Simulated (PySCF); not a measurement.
Geometries of 3 isomers of C3H10OSn, from PySCF, PBE0-D3(BJ)/def2-SVP geometry optimisation, gas phase, def2 core potentials past Kr. One conformer each, no zero-point energy, no frequencies.

Question: Which is lowest in electronic energy at this level?
A.
```xyz
15
angstrom
Sn     0.746    1.361    0.482
H      0.720    1.315    2.202
H      2.363    1.332   -0.107
C     -0.449    2.919   -0.359
H     -0.088    3.903   -0.028
H     -1.491    2.786   -0.039
H     -0.399    2.865   -1.455
O     -0.157   -0.299   -0.162
C      0.293   -1.566    0.222
C     -0.625   -2.618   -0.364
H      1.332   -1.755   -0.125
H      0.315   -1.678    1.328
H     -0.302   -3.631   -0.082
H     -1.655   -2.465   -0.006
H     -0.635   -2.545   -1.462
```
B.
```xyz
15
angstrom
Sn     1.160    1.322    1.715
H      1.129    1.072    3.403
H      2.751    1.207    1.081
H      0.399    2.783    1.231
O      0.045   -0.175    1.017
C     -0.536   -0.139   -0.264
C     -1.504   -1.307   -0.349
C      0.514   -0.194   -1.365
H     -1.120    0.799   -0.395
H     -0.955   -2.255   -0.242
H     -2.040   -1.314   -1.310
H     -2.240   -1.247    0.465
H      1.198    0.670   -1.314
H      1.116   -1.111   -1.265
H      0.050   -0.187   -2.363
```
C.
```xyz
15
angstrom
Sn    -0.020    0.029    0.264
O     -0.023    0.124    2.264
H      0.441   -0.615    2.672
C      2.023    0.013   -0.410
H      2.062    0.140   -1.502
H      2.515   -0.935   -0.149
H      2.573    0.841    0.060
C     -1.051    1.821   -0.287
H     -1.213    1.854   -1.374
H     -0.460    2.698    0.013
H     -2.025    1.859    0.220
C     -1.073   -1.744   -0.348
H     -2.069   -1.766    0.115
H     -0.521   -2.648   -0.052
H     -1.192   -1.749   -1.442
```

Answer: C. That is `[CH3][Sn]([CH3])([CH3])[OH]` (Sn(OH)Me3), 17.1 kcal/mol below the next.

```json
{"SMILES": "[CH3][Sn]([CH3])([CH3])[OH]", "atoms numbered as above": "–", "E (Eh)": "-409.50395", "relative (kcal/mol)": "0.0", "relative (kJ/mol)": "0.0", "dipole (D)": "2.12"}
{"SMILES": "[H][Sn]([H])([CH3])[O]CC", "atoms numbered as above": "–", "E (Eh)": "-409.47673", "relative (kcal/mol)": "17.1", "relative (kJ/mol)": "71.5", "dipole (D)": "1.56"}
{"SMILES": "[H][Sn]([H])([H])[O]C(C)C", "atoms numbered as above": "–", "E (Eh)": "-409.47430", "relative (kcal/mol)": "18.6", "relative (kJ/mol)": "77.8", "dipole (D)": "1.43"}
```

Cost: 3 timed runs behind this (PBE0-D3(BJ)/def2-SVP geometry optimisation; inputs of 15 atoms) took 2 to 4.1 min of wall time each, on one thread of AMD EPYC or Intel Xeon at 2.5 GHz. The hosts were shared, so the times are rough.
